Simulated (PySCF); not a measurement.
Correlation energy of Am (americium, neutral)

[Rn] 5f7 7s2, high-spin 8S determinant. Computed with PySCF 2.14 in cc-pVDZ-X2C (9s8p6d4f1g, 100 functions), with the spin-free X2C one-electron Hamiltonian (Gaussian nucleus). Frozen: [Kr] 4d10 4f14; 35 electrons correlated.

MP2 pair energies summed by pair of shells (mhartree):

| pair | energy | share (%) |
| --- | --- | --- |
| 5f-6p | -182.07 | 19.0 |
| 5d-5f | -147.63 | 15.4 |
| 5d-5d | -110.16 | 11.5 |
| 5f-5f | -99.92 | 10.4 |
| 6p-6p | -97.56 | 10.2 |
| 5d-6p | -91.56 | 9.5 |
| 6p-7s | -31.59 | 3.3 |
| 5p-5d | -28.88 | 3.0 |
| 5f-6s | -28.33 | 3.0 |
| 5d-6s | -27.15 | 2.8 |
| 6s-6p | -25.53 | 2.7 |
| 5f-7s | -20.47 | 2.1 |
| 7s-7s | -16.36 | 1.7 |
| 5p-5f | -12.72 | 1.3 |
| 5p-5p | -7.99 | 0.8 |
| 5p-6p | -6.39 | 0.7 |
| 5d-7s | -4.95 | 0.5 |
| 5s-5d | -4.43 | 0.5 |
| 5p-6s | -4.03 | 0.4 |
| 6s-6s | -3.98 | 0.4 |
| 5s-5p | -2.53 | 0.3 |
| 5s-5f | -1.79 | 0.2 |
| 6s-7s | -1.32 | 0.1 |
| 5s-6p | -0.59 | 0.1 |
| 5s-5s | -0.50 | 0.1 |
| 5p-7s | -0.26 | 0.0 |
| 5s-6s | -0.17 | 0.0 |
| 5s-7s | -0.01 | 0.0 |

Total MP2 correlation energy: -958.87 mhartree.

Same-spin part -407.00 and opposite-spin part -551.87 mhartree; SCS-MP2 scales them by 1/3 and 6/5 to -797.91 mhartree.

This basis was not built for core-valence correlation, so the inner-shell part is incomplete.
